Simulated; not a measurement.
The numbers below are computed, except where a source is named.
Neutral hassium, configuration [Rn] 5f13.5 6d6 7s2 7p0.5 (fractional occupations, a model configuration).

Code: a radial shooting solver on a logarithmic mesh with Libxc functionals. Model: scalar-relativistic Kohn-Sham, PBE, spin-polarised, spherical densities, point nucleus; open shells are filled with parallel spins first (spin-orbit coupling, left out, can overturn this in heavy ions).

Energy parts (eV):
part                       energy
total                 -1159864.94
kinetic                1509510.31
electron-nucleus      -3068970.48
Hartree                 416942.57
exchange-correlation    -17347.33

Orbitals (lengths in bohr, moments of r in powers of bohr):
orbital  occ.  eigenvalue (eV)      <r>
1s up       1        -175167.0  0.01044
1s down     1        -175167.0  0.01044
2s up       1        -35035.50  0.04387
2s down     1        -35035.39  0.04387
2p up       3        -26828.02  0.04359
2p down     3        -26827.92  0.04359
3s up       1        -9287.754   0.1142
3s down     1        -9287.603   0.1142
3p up       3        -7089.820   0.1232
3p down     3        -7089.655   0.1232
3d up       5        -5683.595   0.1133
3d down     5        -5683.419   0.1133
4s up       1        -2596.142   0.2441
4s down     1        -2595.978   0.2441
4p up       3        -1885.547   0.2720
4p down     3        -1885.409   0.2720
4d up       5        -1349.855   0.2808
4d down     5        -1349.692   0.2808
4f up       7        -837.2922   0.2679
4f down     7        -837.0926   0.2679
5s up       1        -647.9956   0.4859
5s down     1        -647.4725   0.4858
5p up       3        -414.8881   0.5598
5p down     3        -414.3243   0.5598
5d up       5        -223.5099   0.6360
5d down     5        -222.9247   0.6357
5f up       7         -47.8073   0.7969
5f down   6.5         -46.9973   0.7931
6s up       1        -109.8477    1.019
6s down     1        -108.6519    1.014
6p up       3         -50.9120    1.286
6p down     3         -48.9721    1.278
6d up       5          -7.8876    1.974
6d down     1          -5.5569    2.031
7s up       1          -9.6732    2.650
7s down     1          -7.7857    2.753
7p up     0.5          -1.9550    4.497

The highest occupied level is 7p up at -1.955 eV. Spin moment in Bohr magnetons: 5.

Run time: the calculation behind this needed 0.56 s on one thread (processor not recorded).
